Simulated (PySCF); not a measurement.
From one molecule to another.

First species: CH9NOSi2.
Bonds: C1–N2, N2–Si3, N2–Si4, Si4–O5. Hydrogens: H6, H7, H8 on C1; H9, H10, H11 on Si3; H12, H13 on Si4; H14 on O5.

Second species: CH9NOSi2.
SMILES: `CO[SiH2]N[SiH3]`

Levels: wB97X-D/def2-SVPD for dipole moment, HOMO energy, LUMO energy, HOMO–LUMO gap, static isotropic polarisability and electronic spatial extent ⟨r²⟩ about the centre of nuclear charge; TDDFT wB97X-D/def2-SVPD for lowest singlet excitation; TDA wB97X-D/def2-SVPD for lowest triplet excitation (Tamm–Dancoff); ΔSCF wB97X-D/def2-SVPD for vertical ionisation energy; PBE0-D3(BJ)/def2-SVP for rotational constant A and rotational constant C. Geometries: PBE0-D3(BJ)/def2-SVP. Each structure is a single optimised conformer of the isolated species, non-relativistic unless stated. Electronic properties by PySCF.

The conformers computed, where there is a choice (atom-mapped SMILES and torsion angles):
- `[CH3:1][N:2]([SiH3:3])[SiH2:4][OH:5]`: C1–N2–Si4–O5 -93°, H–O5–Si4–N2 67°
- `[CH3:1][O:2][SiH2:3][NH:4][SiH3:5]`: C1–O2–Si3–N4 179°, O2–Si3–N4–Si5 84°

**Question.** Which of the two has the higher ⟨r²⟩, and by how much?

**Answer.** The second: 1020 bohr² against 832 bohr², a difference of 188 bohr².

**Question.** Which of the two has the higher S1 energy, and by how much?

**Answer.** The second: 6.78 eV against 6.45 eV, a difference of 0.33 eV.

**Question.** Which of the two has the higher HOMO energy, and by how much?

**Answer.** The first: -9.07 eV against -9.68 eV, a difference of 0.61 eV.

**Question.** Which of the two has the higher static isotropic polarisability, and by how much?

**Answer.** The second: 77.9 au against 77.2 au, a difference of 0.7 au.

**Question.** Which has the higher HOMO–LUMO gap?

**Answer.** The second: 11.48 eV against 10.82 eV, a difference of 0.66 eV.

**Question.** Which of the two has the higher T1 energy, and by how much?

**Answer.** The second: 6.48 eV against 6.22 eV, a difference of 0.26 eV.

**Question.** Which has the higher LUMO energy?

**Answer.** The second: 1.80 eV against 1.75 eV, a difference of 0.05 eV.

**Question.** Which of the two has the higher rotational constant A, and by how much?

**Answer.** The second: 8.282 GHz against 4.459 GHz, a difference of 3.823 GHz.

On the first: The dipole equals about 7.0 × 10⁻³⁰ C·m (1 D = 3.33564 × 10⁻³⁰ C·m). The polarisability is 11.43 Å³ as a volume (1 au = 0.148185 Å³), or 1.33 au for each of the 58 electrons.

On the second: No computed singlet falls in the visible range (750 to 380 nm, 1.65 to 3.26 eV); S1 lies 3.52 eV above its blue end. The vertical singlet–triplet gap S1 − T1 is 0.30 eV (TDDFT singlet less Tamm–Dancoff triplet; S1: HOMO→LUMO, weight 0.94; T1: HOMO→LUMO, weight 0.89).

Wall-clock times with 14 atoms in the input: TDDFT wB97X-D/def2-SVPD (2 runs), 37 s to 3 min each; PBE0-D3(BJ)/def2-SVP geometry optimisation (2 runs), 95 s to 3 min each. They ran on one thread of Arm Neoverse V2. Each time covers all that its run computed. The hosts were shared with other jobs.
